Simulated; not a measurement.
```yaml
crystal:
  periodic: [false, false, false]
  atoms:
    - {symbol: Ag, position_ang: [-0.007309, 0.012655, -2.861652]}
    - {symbol: N, position_ang: [-0.004678, 0.005357, -0.778040]}
    - {symbol: C, position_ang: [-0.000885, -0.000673, 0.374559]}
    - {symbol: C, position_ang: [0.004287, -0.007784, 1.821399]}
    - {symbol: H, position_ang: [0.266633, 0.990928, 2.199131]}
    - {symbol: H, position_ang: [0.741669, -0.735871, 2.188956]}
    - {symbol: H, position_ang: [-0.991311, -0.283913, 2.197517]}
    - {symbol: Cl, position_ang: [-0.008407, 0.019302, -5.141880]}
basis:
  gaussian: {orbitals: def2-mTZVP, final_grid: {core_spheres: 1, valence_spheres: 1, degree: 1}}
hamiltonian: {xc: {name: PBE}}
scf: {omitted_lower_state_checks: [starts]}
output: {forces: true}
```

```sh
$ dft run in.yaml --threads 4 --pin off --events-out ev --progress --plain --max-ram 3916MiB
```

Output, abridged:

```
Functional definition: PBE
1220 factors; their error is unknown
mean field evaluation 1: about -20120.0933 eV, gradient 6.4e1 eV
mean field evaluation 2: about -20105.6849 eV, gradient 1.0e2 eV
mean field evaluation 4: about -20128.9005 eV, gradient 6.5e0 eV
mean field evaluation 8: about -20128.9909 eV, gradient 5.6e-2 eV
mean field evaluation 16: about -20189.8889 eV, gradient 8.1e1 eV
mean field evaluation 32: about -20421.0771 eV, gradient 1.5e1 eV
a density is far from that of the atoms, so the factors are made again for it
1490 factors; integrals over basis functions are off by at most 2.9e-4 eV
mean field evaluation 64: about -20128.9555 eV, gradient 5.9e-1 eV
mean field evaluation 96: about -20424.1688 eV, gradient 1.2e-2 eV
mean field -20424.16886199 eV, -750.5743616791 hartree, gradient 2.7e-6 eV, S^2 0.000000; 0 other end points of the search recorded, 0 dependent functions left out
reference -20424.16912626 eV, -750.5743713911 hartree; 29, 29 occupied and 92, 92 virtual orbitals, 1490 factors
Total energy: -20424.16912626 eV, -750.5743713911 hartree
Atom 0 at    -0.007309     0.012655    -2.861652 Å, force    -0.515586     0.934857    77.658628 eV/Å
Atom 1 at    -0.004678     0.005357    -0.778040 Å, force     2.610534    -3.003271   -29.390379 eV/Å
Atom 2 at    -0.000885    -0.000673     0.374559 Å, force    -1.024957    -0.534110    25.810411 eV/Å
Atom 3 at     0.004287    -0.007784     1.821399 Å, force    -4.578207   -14.381808   -88.413895 eV/Å
Atom 4 at     0.266633     0.990928     2.199131 Å, force    -1.087577    -3.291148    -3.831354 eV/Å
Atom 5 at     0.741669    -0.735871     2.188956 Å, force     6.861322     8.106492    -0.840751 eV/Å
Atom 6 at    -0.991311    -0.283913     2.197517 Å, force    -2.325850    10.580894    -0.574567 eV/Å
Atom 7 at    -0.008407     0.019302    -5.141880 Å, force     0.060320     1.588094    19.581908 eV/Å
Dipole moment:     0.103900     0.368826     1.906740 e Å
Checks for a lower state left out: starts
```

In this input the integration grid is far too coarse. Self-consistency was reached. The result belongs to that input, not to the species as meant.

In the def2 sets Ag takes a core potential; there is no spin–orbit coupling.

The calculation behind this (8 atoms in its input) took 6.5 s of wall time on 4 threads of Arm Neoverse V1. The host was shared with other jobs. The program was a development build.
